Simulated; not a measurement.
A set of 12 reactions (ligand exchange), with CCSD(T)/CBS values in kJ/mol:

| reaction | ΔE |
| --- | --- |
| `CC[SiH2][SiH3]` + `O=C(O)O` → `O=C(O)O[SiH2][SiH3]` + `CC` | -89.9 |
| `C[S][SnH2][Cl]` + NH₃ → `[NH2][SnH2][Cl]` + CH₃SH | 61.7 |
| `OC1([SiH2]F)BC1` + `CO[SiH2]S` → `CO[SiH2]S[SiH2]F` + `OC1BC1` | -60.2 |
| `O[SiH2][NH][ZnH]` + `C=C[SiH2]N` → `C=C[SiH2]N[SiH2]O` + `[NH2][ZnH]` | 13.5 |
| `BC(F)C[SiH3]` + `[OH][Ga]([OH])[Cl]` → `[OH][Ga]([Cl])[O][SiH3]` + `BC(C)F` | -105.3 |
| `[NH2][GaH][SiH2][SiH3]` + HBr → `[NH2][GaH][Br]` + `[SiH3][SiH3]` | -108.3 |
| `N[SiH](N)O` + `N[SiH2]S` → `N[SiH2]S[SiH](N)O` + NH₃ | -21.0 |
| `[OH][SbH2]` + `CCN` → `CC[NH][SbH2]` + H₂O | 4.6 |
| `O[SiH2][SiH](O)[SiH3]` + `N[Si](O)(F)F` → `O[SiH2]N[Si](O)(F)F` + `O[SiH2][SiH3]` | -82.6 |
| `OB(O)F` + `O[SiH3]` → `OB(O)O[SiH3]` + H–F | 7.8 |
| `C[SiH2][GeH2][CH3]` + `BN[SiH3]` → `BN([SiH3])[SiH2]C` + `[CH3][GeH3]` | -34.6 |
| `CO[SiH](O)Cl` + `N[SiH](O)O` → `O[SiH](O)N[SiH](O)Cl` + CH₃OH | 31.2 |

Gas-phase electronic energies from the program, PBE0-D4/def2-TZVP geometries. CBS: MP2 limit from def2 TZ/QZ plus the TZ coupled-cluster correction, frozen cores. This one scheme is used for every species. DFT in def2-TZVPP. B3LYP here is the variant with VWN-RPA as its local correlation; programs differ in this. def2 core potentials past Kr. For Br, Ga, Ge, Sb, Sn outer-core shells are correlated without core-valence functions, which leaves a few kJ/mol of doubt a bond. Scalar relativity is left out up to krypton. One conformer a species, not always the lowest.

Question: Give the mean, mean absolute and largest difference (level minus CCSD(T)/CBS, kJ/mol) for: PBE0-D4, B3LYP-D4, ωB97M-V, B2PLYP, B3LYP, HF/def2-TZVPP, MP2/def2-TZVPP, CCSD(T)/def2-TZVPP, HF/def2-QZVPP, MP2/def2-QZVPP, SCS-MP2/def2-QZVPP, HF/CBS(def2), MP2/CBS(def2), CCSD/CBS(def2). (Estimate.)

Answer: the program gave:
```csv
level,mean,mean absolute,largest
PBE0-D4,3.5,6.6,13.0
B3LYP-D4,0.3,2.5,7.2
ωB97M-V,0.4,2.7,6.8
B2PLYP,1.0,4.9,9.5
B3LYP,4.0,7.3,16.8
HF/def2-TZVPP,-3.4,16.7,-35.6
MP2/def2-TZVPP,-2.6,3.0,-7.9
CCSD(T)/def2-TZVPP,-0.2,1.6,-6.3
HF/def2-QZVPP,-3.8,17.5,-37.3
MP2/def2-QZVPP,-2.7,3.1,-7.1
SCS-MP2/def2-QZVPP,-2.5,4.5,-9.8
HF/CBS(def2),-3.8,17.6,-37.6
MP2/CBS(def2),-2.5,3.4,-6.4
CCSD/CBS(def2),-0.1,2.3,6.7
```

The largest T1 diagnostic in the set is 0.016, for `[NH2][ZnH]` (customary mark 0.02).

CCSD(T)/CBS is a level of theory with its own doubt, and the functionals carry their triple-zeta basis error, so these figures describe this set and don't rank the functionals.

Wall-clock times of runs on species here (2 to 15 atoms): PBE0-D4/def2-TZVPP single point (47 runs), 0.15 to 15 s each on 2 to 4 threads, plus one NVIDIA H100 GPU for 8 of the runs; wB97M-V/def2-TZVPP single point (47 runs), 0.55 to 27 s each on 2 to 4 threads, plus one NVIDIA H100 GPU for 8 of the runs; CCSD(T)/def2-QZVPP single point (10 runs), 0.75 s to 4.8 min each on 2 to 4 threads, plus one NVIDIA H100 GPU for 3 of the runs; PBE0-D4/def2-TZVP vibrational analysis (32 runs), 0.8 s to 5.9 min each on 2 to 4 threads, plus one NVIDIA H100 GPU for 2 of the runs. They ran on various AMD EPYC, Arm Neoverse and Intel Xeon processors (where recorded). Some hosts and some GPUs were shared with other jobs. The program was a development build.
